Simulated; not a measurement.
`[F][Al]1[CH2][SiH2]1`. The species carries charge 0 and has multiplicity 1.

Cartesian coordinates in Å:
```
F -2.471 1.800 -0.533
Al -1.135 0.926 -0.141
C -0.059 -0.553 -0.745
Si 0.729 0.068 0.924
H 0.546 -0.173 -1.583
H -0.242 -1.615 -0.901
H 0.456 -0.878 2.042
H 2.175 0.425 0.937
```

Task: What are the harmonic wavenumbers in cm⁻¹ at PBE0-D4/def2-TZVP (finite differences of forces, unscaled)? (An estimate is asked.)

Result: The calculation gave: 127, 174, 216, 367, 415, 490, 579, 628, 752, 852, 865, 899, 939, 1345, 2195, 2212, 3022, 3148.

Task: Is this a minimum?

Result: Yes, all 18 modes are real.

Task: Give the ideal-gas thermochemistry at 298.15 K and 1 bar (rigid rotor, harmonic oscillator; point group C1, symmetry number 1).

Result: Zero-point energy 115.0 kJ/mol; H(298) − E = 133.7 kJ/mol; entropy 323.2 J/(mol·K), of which translation 165.0, rotation 108.8, vibration 49.5; G(298) − E = 37.3 kJ/mol.

Wall-clock times of runs on this molecule (8 atoms): PBE0-D4/def2-TZVP relaxation, 18 s; PBE0-D4/def2-TZVP vibrational analysis, 54 s. They ran on 2 threads of Intel Xeon 6975P-C. The hosts were shared with other jobs. The program was a development build.
